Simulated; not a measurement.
Values are calculated unless marked as measured or tabulated.
Species: Bk IV. Configuration: [Rn] 5f6.5 6d0.5 7s1 (fractional occupations, a model configuration). Level of theory: scalar-relativistic Kohn-Sham, PBE, spin-polarised, spherical densities, point nucleus; open shells are filled with parallel spins first (spin-orbit coupling, left out, can overturn this in heavy ions) (a radial shooting solver on a logarithmic mesh with Libxc functionals).

Normalised radial functions P(r) = r R(r), r in bohr:

r           6p up
0.001794   0.0073
0.002451   0.0118
0.003322   0.0188
0.004538   0.0300
0.0062     0.0469
0.00847    0.0715
0.01148    0.1034
0.01568    0.1416
0.02142    0.1755
0.02904    0.1838
0.03967    0.1365
0.05419    0.0115
0.07404   -0.1594
0.1003    -0.2540
0.1371    -0.1294
0.1873     0.1884
0.2558     0.3514
0.3467     0.0549
0.4737    -0.4349
0.6471    -0.4127
0.8841     0.2546
1.198      0.8619
1.637      0.8991
2.236      0.5176
3.031      0.1768
4.14       0.0304
5.656      0.0022
7.728      0.0000

6p up: eigenvalue -57.820 eV, 4 radial nodes at r = 0.0554, 0.157, 0.358, 0.798 bohr, <r> = 1.57 bohr, 90 % of the charge inside 2.24 bohr.

Time and hardware: the calculation behind this took 0.39 s (wall time) on one thread (processor not recorded).
